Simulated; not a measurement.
Reactions of C₂H₈AlBO (`[BH2][AlH][CH2]OC`).

Computed with an electronic-structure code on PBE0-D4/def2-TZVP structures; ΔE is electronic, products minus reactants. CCSD(T)/CBS is the MP2 limit (def2-TZVPP, def2-QZVPP) plus CCSD(T) − MP2 in def2-TZVPP, frozen cores. This one scheme is used for every species. Functionals use def2-TZVPP. For As, Se outer-core shells are correlated without core-valence functions, which leaves a few kJ/mol of doubt a bond. Scalar relativity is left out up to krypton. Each species was taken in one conformer, which may not be the lowest.

```
                                                                   reaction  ωB97M-V (kJ/mol)  HF/CBS(def2) (kJ/mol)
                       `[BH2][AlH][CH2]OC` + `BN` → `BNCOC` + `[BH2][AlH2]`                23                    -28
`[BH2][AlH][CH2]OC` + `F[SiH2]C[SiH3]` → `CO[CH2][AlH][SiH3]` + `BC[SiH2]F`               -51                    -75
  `[BH2][AlH][CH2]OC` + `Cl[SiH2][SeH]` → `B[Se][SiH2]Cl` + `CO[CH2][AlH2]`              -126                   -153
            `[BH2][AlH][CH2]OC` + `BO` → `[BH2][AlH][BH]O` + dimethyl ether                18                    -24
              `[BH2][AlH][CH2]OC` + `N[AsH2]` → `B[AsH]N` + `CO[CH2][AlH2]`               -52                    -80
```

Task: Give the CCSD(T)/CBS values in the same order. (An estimate is asked.)

Result: the program gave: 20, -54, -130, 11, -57 kJ/mol.

Largest T1 diagnostic: 0.014, for `[BH2][AlH][BH]O`.

Wall-clock times of runs on species here (5 to 14 atoms): PBE0-D4/def2-TZVPP single point (15 runs), 0.65 to 4.6 s each; PBE0-D4/def2-TZVP vibrational analysis (11 runs), 9 s to 3.2 min each. They ran on 2 to 4 threads of various AMD EPYC, Arm Neoverse and Intel Xeon processors (where recorded). Some hosts were shared, so the times are rough. The program was a development build.
